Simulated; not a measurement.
All-electron atom: V+ in [Ar] 3d4.

Calculated with a radial shooting solver on a logarithmic mesh with Libxc functionals: scalar-relativistic Kohn-Sham, MS2 meta-GGA, spin-polarised, spherical densities, finite nucleus; open shells are filled with parallel spins first; meta-GGA in the generalised Kohn-Sham scheme; Fermi nuclear charge, rms radius 3.6002 fm.

Energy parts (eV):
| part | energy |
|---|---|
| total | -25823.991 |
| kinetic | 26063.433 |
| electron-nucleus | -61397.945 |
| Hartree | 10747.491 |
| exchange-correlation | -1236.971 |

Orbitals (lengths in bohr, moments of r in powers of bohr):
| orbital | occ. | eigenvalue (eV) | <r^4> | <r^2> |
|---|---|---|---|---|
| 1s up | 1 | -5380.525 | 0.00009051 | 0.005925 |
| 1s down | 1 | -5380.533 | 0.00009052 | 0.005925 |
| 2s up | 1 | -611.1494 | 0.02186 | 0.1115 |
| 2s down | 1 | -610.2652 | 0.02169 | 0.1111 |
| 2p up | 3 | -507.7083 | 0.01761 | 0.09259 |
| 2p down | 3 | -506.8569 | 0.01744 | 0.09216 |
| 3s up | 1 | -76.4045 | 1.784 | 1.049 |
| 3s down | 1 | -73.0247 | 1.799 | 1.052 |
| 3p up | 3 | -49.1612 | 2.752 | 1.249 |
| 3p down | 3 | -45.4519 | 2.794 | 1.254 |
| 3d up | 4 | -9.7367 | 26.74 | 3.113 |
| 4s up | 0 | -9.7975 | 203.2 | 11.30 |
| 4p up | 0 | -5.9576 | 545.6 | 18.29 |

The highest occupied level is 3d up at -9.737 eV. The configuration is held as typed, so some empty levels lie below it. The spin density at the nucleus is -0.973 e/bohr^3 (1s -0.037, 2s -1.386, 3s 0.449).

Timing: the run behind this needed 0.18 s of wall time on one thread (processor not recorded).
